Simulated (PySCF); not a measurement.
# Assignment exercise: C$_{6}$H$_{16}$O$_{3}$Si

Geometry:
| atom | x (Å) | y (Å) | z (Å) |
| --- | --- | --- | --- |
| C1 | 0.270 | 3.637 | 0.236 |
| C2 | -0.434 | 2.536 | -0.522 |
| O3 | 0.388 | 1.391 | -0.563 |
| Si4 | -0.106 | -0.176 | -0.693 |
| O5 | 1.104 | -1.140 | -0.132 |
| C6 | 1.777 | -0.942 | 1.096 |
| C7 | 3.036 | -0.125 | 0.908 |
| O8 | -1.495 | -0.266 | 0.205 |
| C9 | -2.380 | -1.362 | 0.226 |
| C10 | -1.894 | -2.473 | 1.134 |
| H11 | 1.230 | 3.883 | -0.241 |
| H12 | -0.349 | 4.547 | 0.264 |
| H13 | 0.473 | 3.323 | 1.271 |
| H14 | -1.399 | 2.294 | -0.042 |
| H15 | -0.656 | 2.868 | -1.553 |
| H16 | -0.370 | -0.634 | -2.079 |
| H17 | 1.110 | -0.455 | 1.832 |
| H18 | 2.019 | -1.940 | 1.499 |
| H19 | 3.569 | -0.006 | 1.864 |
| H20 | 3.710 | -0.618 | 0.193 |
| H21 | 2.784 | 0.872 | 0.518 |
| H22 | -3.356 | -0.986 | 0.575 |
| H23 | -2.539 | -1.752 | -0.798 |
| H24 | -2.630 | -3.289 | 1.177 |
| H25 | -0.939 | -2.886 | 0.775 |
| H26 | -1.738 | -2.092 | 2.155 |

- σ from GIAO-PBE0/pcSseg-1
- geometry from PBE0-D3(BJ)/def2-SVP
- program: PySCF
- in vacuum, non-relativistic, averaged over atoms made equivalent by symmetry, fast rotation or ring inversion, one computed conformer

References, each an isolated molecule treated in the same way: TMS for 13C, 1H.

Problem. Assign these signals to the numbered atoms. 13C{1H} NMR (computed): δ 60.3, 20.2.

Solution. 
```tsv
δ (ppm)	atoms	environment	reason
60.3	C2/C6/C9	sp3 CH2 bonded to O	deshielded by the electronegative neighbour
20.2	C1/C7/C10	methyl carbon	a saturated carbon with 1 carbon neighbour and no heteroatom attached
```

Problem. Assign these signals to the numbered atoms. 1H NMR (300 MHz, computed): δ 4.29 (s, 1H), 3.78 (q, 6H), 1.28 (t, 9H).

Solution. 
```tsv
δ (ppm)	atoms	environment	reason
4.29	H16	hydrogen on a silicon bonded to 3 O	–
3.78	H14/H15/H17/H18/H22/H23	hydrogen on an sp3 CH2 bonded to O	its carbon carries O, an electronegative neighbour
1.28	H11/H12/H13/H19/H20/H21/H24/H25/H26	hydrogen on a methyl carbon	–
```

Shifts are as computed. Against solution values, carbons near 30 ppm lie about +2 ppm off and those near 130 ppm about +5 ppm. Of 1211 compounds with measured shifts, 218 miss one by over three times the rms of a fit or turn the order of signals round; such compounds aren't used in these exercises. Multiplicities follow the n + 1 count of equivalent neighbours, as no J values were calculated; m marks all less simple cases, F and P coupling included.

Cost: the PBE0/pcSseg-1 NMR shielding run behind this (26 atoms in its input) took 64 s of wall time on one thread (processor not recorded).
